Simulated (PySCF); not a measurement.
A structure optimised at PBE-D3(BJ)/def2-SVP, used in a PySCF frequency run:

```xyz
10

O      1.6647    -1.1653    -0.0447
C      0.3739    -0.7623     0.3501
C     -0.8380    -0.9852    -0.6086
O     -1.3120     0.4079    -0.4991
B     -0.2114     0.7262     0.2542
F      0.1118     1.9508     0.6553
H      2.0099    -0.5108    -0.6769
H      0.1694    -1.2319     1.3369
H     -0.5333    -1.2144    -1.6507
H     -1.6315    -1.6865    -0.2772
```

**Question.** Write its SMILES and formula.

**Answer.** O[C@@H]1COB1F, C2H4BFO2

**Question.** What are its rotational constants (standard atomic weights)?

**Answer.** 5.2887, 3.3012, 2.1804 GHz
